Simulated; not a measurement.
No3+, 99 electrons, occupied as [Rn] 5f13. Calculated with a radial shooting solver on a logarithmic mesh with Libxc functionals: scalar-relativistic Kohn-Sham, PBE, spin-polarised, spherical densities, finite nucleus; open shells are filled with parallel spins first (spin-orbit coupling, left out, can overturn this in heavy ions); Fermi nuclear charge, rms radius 5.9 fm (estimated from 0.836 A^(1/3) + 0.57 fm).

Radial electron density D(r) = 4 pi r^2 rho(r):

r (bohr)  D(r) (e/bohr)    spin D(r)
0.00102           39.73  -0.00000885
0.001179          46.68   -0.0000103
0.001372          55.01   -0.0000120
0.001584          63.86   -0.0000137
0.00183           73.59   -0.0000155
0.002113          84.11   -0.0000174
0.002441          95.23   -0.0000193
0.002841          107.3   -0.0000211
0.003281          118.7   -0.0000226
0.00379           129.4   -0.0000237
0.004377          138.8   -0.0000243
0.005095          146.7   -0.0000244
0.005884          151.5   -0.0000241
0.006795          153.2   -0.0000237
0.007848          151.8   -0.0000238
0.009063          147.5   -0.0000254
0.01055           141.2   -0.0000304
0.01219           135.4   -0.0000406
0.01407           132.2   -0.0000587
0.01625           133.8   -0.0000871
0.01892           142.5    -0.000131
0.02185           157.5    -0.000186
0.02524           176.3    -0.000251
0.02914           194.3    -0.000311
0.03366           205.5    -0.000321
0.03918           205.3    -0.000150
0.04525           193.8     0.000480
0.05226           177.1      0.00221
0.06036           165.2      0.00629
0.07026           167.1       0.0156
0.08115           182.1       0.0329
0.09371           198.9       0.0629
0.1082            202.2        0.109
0.125             184.6        0.173
0.1455            153.9        0.251
0.168             134.0        0.316
0.1941            135.2        0.344
0.2241            148.6        0.310
0.2609            151.6        0.203
0.3013            130.8       0.0750
0.348             96.38     -0.00305
0.4019            68.05       0.0502
0.4642            56.32        0.271
0.5404            55.68        0.634
0.6241            54.37        0.975
0.7207            47.44         1.19
0.8323            37.56         1.20
0.969             28.17         1.04
1.119             21.44        0.795
1.292             16.03        0.535
1.493             11.22        0.316
1.724             7.032        0.163
2.007             3.688       0.0679
2.318             1.695       0.0246
2.676            0.6511      0.00728
3.091            0.2045      0.00168
3.598           0.04668     0.000252
4.156          0.008763    0.0000242
4.799          0.001230    -4.22e-07

D(r) has 5 maxima, at r = 0.00685, 0.0362, 0.103, 0.247, 0.562 bohr, and minima at 0.0145, 0.0643, 0.179, 0.503 bohr, inside which lie 1.80, 10.72, 30.34, 63.54 electrons.

Cost: the run behind this took 0.51 s of wall time on one thread (processor not recorded).
